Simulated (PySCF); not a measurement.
**Field gradients at the hydrogen positions**

Compound: C5H9FO2Si.
Z-matrix (Å and degrees, GFN2-xTB geometry), rows numbered from 1:
```
C 
C   1  1.4924
C   2  1.3469  1  122.91
C   3  1.4502  2  123.63  1   179.83
O   4  1.2077  3  124.96  2   179.83
O   2  1.3387  1  116.92  3  -179.81
Si  6  1.6323  2  135.07  1    -3.30
C   7  1.9073  6  100.42  2   178.00
F   8  1.3802  7  109.57  6   178.82
H   1  1.0848  2  111.02  3    -0.19
H   1  1.0889  2  109.57  3   120.84
H   1  1.0889  2  109.55  3  -121.21
H   3  1.0788  2  119.67  1    -0.04
H   4  1.1066  3  114.02  2    -0.30
H   7  1.4634  6  111.50  2    60.16
H   7  1.4629  6  110.86  2   -64.04
H   8  1.0935  7  113.04  6   -62.90
H   8  1.0935  7  113.03  6    60.47
```

Level: PBE0/pcSseg-1 (PySCF, non-relativistic); Q(2H) = 0.00286 b; rigid geometry, the same for H and D, with no vibrational averaging.

**Question.** Rank these positions by the coupling χzz of a deuteron there, largest first.
A. H11 (methyl hydrogen)
B. H18 (methylene hydrogen)
C. H14 (formyl hydrogen)
D. H16 (Si–H hydrogen)
E. H10 (methyl hydrogen)
F. H13 (vinylic hydrogen)

**Answer.** F (222 kHz), E (212 kHz), A (207 kHz), B (198 kHz), C (182 kHz), D (106 kHz).

**Question.** What are Vzz, η and χzz (234.96 MHz × Q × Vzz) at all hydrogens?

**Answer.** 
```tsv
atom	bonded to	bond length (Å)	Vzz (au)	η	χzz (kHz)
H10	C1	1.085	0.3157	0.04	212
H11	C1	1.089	0.3087	0.03	207
H12	C1	1.089	0.3089	0.04	208
H13	C3	1.079	0.3303	0.09	222
H14	C4	1.107	0.2712	0.02	182
H15	Si7	1.463	0.1573	0.04	106
H16	Si7	1.463	0.1577	0.04	106
H17	C8	1.093	0.2955	0.09	199
H18	C8	1.094	0.2953	0.09	198
```

**Question.** Average by the element that carries the hydrogen.

**Answer.** on C: 204 kHz over 7 positions, mean bond length 1.091 Å; on Si: 106 kHz over 2 positions, mean bond length 1.463 Å.

**Question.** How does χzz go with the bond length over the 7 C–H bonds?

**Answer.** A straight-line fit has a slope of -14.4 kHz for each 0.01 Å, with a correlation coefficient of -1.00, over lengths from 1.079 to 1.107 Å. The longer bonds have the smaller couplings here.

**Question.** Give the 2H NMR doublet splittings at H13 for a magnetic field along the z, y and x axes of the gradient: 3χ/2, 3χ(1 + η)/4, 3χ(1 − η)/4.

**Answer.** With |χ| = 222.0 kHz and η = 0.092: 333, 182 and 151 kHz, to first order and without motion.

One conformer (not necessarily the lowest) at the GFN2-xTB geometry, without solvent, vibrations or thermal averaging. GFN2-xTB bond lengths can be off by several hundredths of an ångström, more for odd bonds, and the gradients follow them. The basis is small and wasn't made for field gradients, so the couplings can be 20 % off.

Timing: the PBE0/pcSseg-1 NMR shielding run behind this (18 atoms in its input) needed 38 s of wall time on one thread of Arm Neoverse V2, with a peak memory of 0.93 GiB. The host was shared, so the time is rough.
